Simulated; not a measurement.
Spin states of Zn(Me)2, started from a rough parent molecule geometry. Each multiplicity (1, 3) was relaxed separately from this start (or a copy with other small noise):

```xyz
9

Zn    -0.0240     0.0033    -0.0037
C      1.5860     0.2376    -1.2569
H      2.2781    -0.5681    -1.2059
H      2.1112     1.1616    -1.0586
H      1.2561     0.2673    -2.3159
C     -1.5711    -0.2247     1.2995
H     -2.1341    -1.1394     1.0463
H     -2.2734     0.5622     1.2004
H     -1.2289    -0.2998     2.2948
```

Charge 0. Energies are electronic, without zero-point terms. Runs at multiplicity 5 are not shown (unconverged, doubtful or too high), so this orders the listed states alone. The multiplicity alone is fixed; the spatial state is the one that the search reached.

Problem. Which multiplicity is lowest with PBE0/def2-TZVP (unrestricted), and by how much?

Solution. Singlet < triplet. The singlet lies lowest; the triplet follows 69.6 kcal/mol above it.

```json
[
 {"state": "singlet", "ΔE (kcal/mol)": "0.0", "<S²>": "0.00", "point group": "D3d", "bonding": "same bonds, linear", "Hessian": "not proven a minimum (small imaginary modes left: 20i cm⁻¹)"},
 {"state": "triplet", "ΔE (kcal/mol)": "69.6", "<S²>": "2.01", "point group": "C2", "bonding": "same bonds, bent, 87°", "Hessian": "minimum"}
]
```

- singlet: distances Zn1–C2 1.943 Å, Zn1–C6 1.943 Å; angles at Zn1 180°.
- triplet: distances Zn1–C2 2.175 Å, Zn1–C6 2.176 Å; angles at Zn1 87°.
